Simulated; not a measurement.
Results of a calculation; reference values are marked as such.
All-electron atom: the radon ion Rn65+ in [Ar] 3d3.

Code: a radial shooting solver on a logarithmic mesh with Libxc functionals. Model: non-relativistic Kohn-Sham, TPSS, spin-polarised, spherical densities, point nucleus; open shells are filled with parallel spins first (spin-orbit coupling, left out, can overturn this in heavy ions); meta-GGA in the generalised Kohn-Sham scheme; relativity is left out, which matters for an element this heavy.

Energy parts (Ry):
| part | energy |
|---|---|
| total | -34830.3090 |
| kinetic | 34828.1571 |
| electron-nucleus | -73273.4064 |
| Hartree | 4038.1625 |
| exchange-correlation | -423.2222 |

Orbitals (lengths in bohr, moments of r in powers of bohr):
orbital  occ.  eigenvalue (Ry)      <r>      <r^2>
1s up       1        -6773.406  0.01759  0.0004132
1s down     1        -6773.402  0.01759  0.0004132
2s up       1        -1440.657  0.07327   0.006280
2s down     1        -1439.106  0.07322   0.006272
2p up       3        -1404.936  0.06185   0.004618
2p down     3        -1403.794  0.06180   0.004611
3s up       1        -571.7239   0.1744    0.03456
3s down     1        -570.3371   0.1747    0.03466
3p up       3        -556.8684   0.1647    0.03122
3p down     3        -555.2633   0.1650    0.03133
3d up       3        -532.4677   0.1416    0.02310
3d down     0        -530.2765   0.1419    0.02320

The highest occupied level is 3d up at -7244.6 eV. Spin moment in Bohr magnetons: 3. Summed over all electrons, <r^2> = 0.3673 bohr^2, which gives a Langevin (diamagnetic) susceptibility term of -0.291 x 10^-6 cm^3/mol. The electron density at the nucleus is 4.57e+05 e/bohr^3. Virial ratio -V/T = 2.00006. The density falls to 0.001 e/bohr^3 at r = 0.53 bohr.

The run behind this took 0.13 s of wall time on one thread (processor not recorded).
